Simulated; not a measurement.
Correlation energies from several functionals, in hartree. Species: Rg [Rn] 5f14 6d10 7s1; Cd+ [Kr] 4d10 5s1; As [Ar] 3d10 4s2 4p3. Calculated with a radial shooting solver on a logarithmic mesh with Libxc functionals: non-relativistic Kohn-Sham, exchange-only B88, spin-polarised, spherical densities, point nucleus. Every spin shell is full or empty, so the densities are truly spherical. Functionals are evaluated on that one density, not self-consistently.

functional,Rg,Cd+,As
PW92,-12.083,-4.5053,-2.9252
PBE,-7.3456,-2.5073,-1.5559
PBEsol,-8.1591,-2.8377,-1.7827
PW91,-7.8450,-2.7093,-1.6896
AM05,-11.465,-4.1954,-2.7002
TPSS,-7.3389,-2.5080,-1.5584
SCAN,-7.3992,-2.5041,-1.5681
B95,-9.1854,-3.0480,-1.8571
Tao-Mo,-7.2174,-2.4211,-1.4839

Time and hardware: 3 timed runs behind this needed 0.15 to 0.25 s of wall time each, on one thread (processor not recorded).
